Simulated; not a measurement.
Which method gave which barrier?

Saddle point of C₂H₇AlF₂, closed shell (CH₃AlF₂ ([CH3][Al]([F])[F]) + CH₄ → C₂H₆AlF ([CH3][Al]([CH3])[F]) + HF (still joined by a long Al–F bond); bonds formed: Al1–C6, F2–H5; bonds broken: H5–C6; bonds weakened to dative contacts: Al1–F2), PBE0-D4/def2-TZVP structure:

Al1  (-0.649, -0.199, 0.076)
F2  (-0.173, -1.348, -1.420)
C3  (0.153, -0.828, 1.720)
F4  (-2.294, -0.026, -0.031)
H5  (0.171, -0.394, -1.625)
C6  (0.335, 1.153, -1.098)
H7  (0.027, -0.101, 2.528)
H8  (1.225, -1.013, 1.609)
H9  (-0.313, -1.760, 2.056)
H10  (-0.384, 1.977, -1.148)
H11  (0.693, 1.061, -2.137)
H12  (1.210, 1.479, -0.531)
(Å)

Program: an electronic-structure code. Basis: def2-TZVPP, with def2-QZVPP for the basis limit. Cores are frozen in the correlated methods. Extrapolation: Hartree–Fock as exp(−7.88 √X), correlation as X^−2.97. Four methods, as single points on the PBE0-D4 structures, gave these electronic barriers from the start structure: 1.690, 1.808, 1.939, 2.402 eV.

**Question.** The methods were, in alphabetical order, CCSD(T), HF, PBE-D4, r2SCAN-D4. Which gave which? (Judge from chemistry; the calculation decides.)

**Answer.** By the calculation: PBE-D4 1.690; r2SCAN-D4 1.808; CCSD(T) 1.939; HF 2.402 eV. For comparison, CCSD(T) at an estimated basis limit (MP2 extrapolated from triple and quadruple zeta, plus CCSD(T) − MP2 in triple zeta) gives 1.958 eV.

T1 diagnostic: at most 0.012.

Labels in which every atom is bracketed show which atoms are joined, not bond orders.

For scale, one of the runs: CCSD(T)/def2-TZVPP, 264 basis functions, launched by `dft run in.yaml --threads 8 --pin off --events-out ev --progress --plain --max-ram 19148MiB`. Hardware: 8 CPU threads of an Intel Xeon Platinum 8559C, shared host. Wall time 33 s; peak host memory 6.7 GiB.
